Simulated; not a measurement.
Reactions of CH₅FOSi (`OC[SiH2]F`).

Computed with an electronic-structure code on PBE0-D4/def2-TZVP structures; ΔE is electronic, products minus reactants. CCSD(T)/CBS adds triple-zeta CCSD(T) − MP2 to the extrapolated MP2 energy (def2 sets, frozen cores). This one scheme is used for every species. DFT in def2-TZVPP. def2 core potentials past Kr. For As, Ge, Sb, Se, Te outer-core shells are correlated without core-valence functions, which leaves a few kJ/mol of doubt a bond. Scalar relativity is left out up to krypton. Each species was taken in one conformer, which may not be the lowest.

| reaction | ωB97M-V (eV) | B2PLYP (eV) | CCSD/CBS(def2) (eV) |
| --- | --- | --- | --- |
| `OC[SiH2]F` + `[AsH3]` → `OC[SiH2][AsH2]` + H–F | 1.09 | 1.15 | 1.05 |
| `OC[SiH2]F` + `[F][GeH]([Cl])[GeH3]` → `F[SiH2][GeH]([F])[Cl]` + `O[CH2][GeH3]` | 0.51 | 0.48 | 0.46 |
| `OC[SiH2]F` + `P[NH][ZnH]` → `F[SiH2]NP` + `O[CH2][ZnH]` | -0.17 | -0.15 | -0.14 |
| `OC[SiH2]F` + `[SiH3]N[SiH3]` → `F[SiH2]N([SiH3])[SiH3]` + CH₃OH | -0.94 | -0.93 | -0.99 |
| `OC[SiH2]F` + `C=N` → `C=NCO` + `F[SiH3]` | 0.19 | 0.14 | 0.17 |
| `OC[SiH2]F` + `C[Si](O)(F)[TeH]` → `OC[SiH2][TeH]` + `C[Si](O)(F)F` | -0.30 | -0.31 | -0.33 |
| `OC[SiH2]F` + `O[BH][SbH2]` → `OC[SiH2][SbH2]` + `OBF` | -0.59 | -0.57 | -0.56 |
| `OC[SiH2]F` + `O=CO` → `O=CO[SiH2]CO` + H–F | 0.52 | 0.56 | 0.47 |
| `OC[SiH2]F` + H₂Se → `OC[SiH2][SeH]` + H–F | 0.78 | 0.83 | 0.73 |
| `OC[SiH2]F` + `O=CO` → `O=C(O)C[SiH2]F` + H₂O | -1.04 | -0.97 | -1.09 |

**Question.** Give the CCSD(T)/CBS values in the same order. (An estimate is asked.)

**Answer.** The program gave: 1.01, 0.46, -0.14, -0.99, 0.17, -0.33, -0.58, 0.46, 0.69, -1.10 eV.

Largest T1 diagnostic: 0.016, for `O=CO`.

Wall times of runs on species here (2 to 13 atoms): PBE0-D4/def2-TZVPP single point (28 runs), 0.15 to 6 s each; wB97M-V/def2-TZVPP single point (28 runs), 0.55 to 21 s each; PBE0-D4/def2-TZVP relaxation (28 runs), 0.76 s to 2.8 min each; PBE0-D4/def2-TZVP vibrational analysis (22 runs), 0.8 s to 4.2 min each. They ran on 2 to 4 threads of various AMD EPYC and Arm Neoverse processors (where recorded). Some hosts were shared with other jobs. The program was a development build.
